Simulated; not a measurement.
Reactions of CH$_{5}$GeNO, SMILES `C[O][Ge][NH2]`.

Calculated with an electronic-structure code (gas phase, PBE0-D4/def2-TZVP geometries, no zero-point term in ΔE). CCSD(T)/CBS is the MP2 limit (def2-TZVPP, def2-QZVPP) plus CCSD(T) − MP2 in def2-TZVPP, frozen cores. This one scheme is used for every species, atoms too. DFT in def2-TZVPP. No spin–orbit coupling; open shells (•) take unrestricted orbitals. Spin–orbit coupling would lower the free atoms: a little for C, O; clearly for Ge. Bonds to Br, Ge are less sure, by a few kJ/mol each and by 10 to 20 or more in all where they break to atoms, as the def2 sets lack core-valence functions. Scalar relativity is left out up to krypton. Each species was taken in one conformer, which may not be the lowest.

```tsv
reaction	B2PLYP (eV)	PBE0-D4 (eV)	HF/CBS(def2) (eV)
`C[O][Ge][NH2]` + `[CH3][Al]([Cl])[Cl]` → `C[CH2][Al]([Cl])[Cl]` + `[NH2][Ge][OH]`	-0.30	-0.34	-0.26
`C[O][Ge][NH2]` + H₂ → `C[O][GeH]` + NH₃	0.63	0.60	0.44
`C[O][Ge][NH2]` + silanol → `[NH2][Ge][O][SiH3]` + CH₃OH	-0.14	-0.14	-0.22
`C[O][Ge][NH2]` + H–F → `C[O][Ge][F]` + NH₃	-0.72	-0.64	-0.77
`C[O][Ge][NH2]` + HBr → `[NH2][Ge][Br]` + CH₃OH	-0.55	-0.64	-0.64
`C[O][Ge][NH2]` + CH₃SH → `C[O][Ge][S]C` + NH₃	-0.30	-0.39	-0.14
`C[O][Ge][NH2]` + CH₃OH → `C[O][Ge][O]C` + NH₃	-0.32	-0.27	-0.24
`C[O][Ge][NH2]` → `N=[C](O)[GeH3]`	1.46	1.34	1.39
`C[O][Ge][NH2]` → C• + Ge• + 5 H• + N• + O•	32.99	33.14	22.63
`C[O][Ge][NH2]` + `ClBBr` → `[NH2][Ge][Cl]` + `COBBr`	-1.09	-1.10	-1.24
```

**Question.** Give the CCSD(T)/CBS values in the same order. (An estimate is asked.)

**Answer.** The program gave: -0.35, 0.66, -0.15, -0.61, -0.54, -0.32, -0.29, 1.46, 33.39, -1.05 eV.

Largest T1 diagnostic: 0.016, for `C[O][GeH]`.

Wall times of runs on species here (2 to 11 atoms): PBE0-D4/def2-TZVPP single point (21 runs), 0.05 to 3.8 s each; PBE0-D4/def2-TZVP relaxation (21 runs), 0.15 to 27 s each; MP2/def2-QZVPP single point (15 runs), 4.3 to 26 s each; PBE0-D4/def2-TZVP vibrational analysis (20 runs), 0.15 s to 3.2 min each. They ran on 2 to 4 threads of various AMD EPYC, Arm Neoverse and Intel Xeon processors (where recorded). Some hosts were shared, so the times are rough. The program was a development build.
